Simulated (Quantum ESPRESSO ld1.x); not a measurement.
All-electron atom: Cf76+ in [Ar] 3d4.

Method: Dirac Kohn-Sham, PBE, spin-unpolarised, spherical densities, point nucleus; open shells are shared between the two j in proportion to 2j + 1; computed with ld1.x of Quantum ESPRESSO 7.5.

Energy parts (hartree):
total: -26406.44
kinetic: 35239.91
electron-nucleus: -64192.75
Hartree: 2847.63
exchange-correlation: -301.23

Orbitals (lengths in bohr, moments of r in powers of bohr; r(max) is where P^2 peaks):
| orbital | occ. | eigenvalue (hartree) | <r^4> | r(max) | <1/r> | small-component weight |
|---|---|---|---|---|---|---|
| 1s1/2 | 2 | -5209.8947 | 1.379e-07 | 0.0072 | 139.0 | 1.49e-01 |
| 2s1/2 | 2 | -1178.5710 | 0.00001763 | 0.043 | 35.83 | 3.58e-02 |
| 2p1/2 | 2 | -1147.7714 | 9.873e-06 | 0.031 | 35.61 | 3.58e-02 |
| 2p3/2 | 4 | -951.8135 | 0.00002065 | 0.040 | 24.68 | 2.95e-02 |
| 3s1/2 | 2 | -448.9897 | 0.0005366 | 0.121 | 13.53 | 1.34e-02 |
| 3p1/2 | 2 | -436.6784 | 0.0004401 | 0.112 | 13.39 | 1.33e-02 |
| 3p3/2 | 4 | -385.9129 | 0.0007188 | 0.129 | 10.43 | 1.16e-02 |
| 3d3/2 | 1.6 | -369.6433 | 0.0004177 | 0.098 | 10.29 | 1.14e-02 |
| 3d5/2 | 2.4 | -359.2559 | 0.0004785 | 0.102 | 9.733 | 1.10e-02 |
| 4s1/2 | 0 | -231.4870 | 0.006582 | 0.248 | 6.762 | 6.66e-03 |
| 4p1/2 | 0 | -226.1192 | 0.006104 | 0.240 | 6.687 | 6.58e-03 |
| 4p3/2 | 0 | -206.8792 | 0.008716 | 0.267 | 5.576 | 5.98e-03 |

The highest occupied level is 3d5/2 at -9775.9 eV. The density falls to 0.001 e/bohr^3 at r = 0.45 bohr.

Time and hardware: the run behind this took 1.7 s on one thread (processor not recorded).
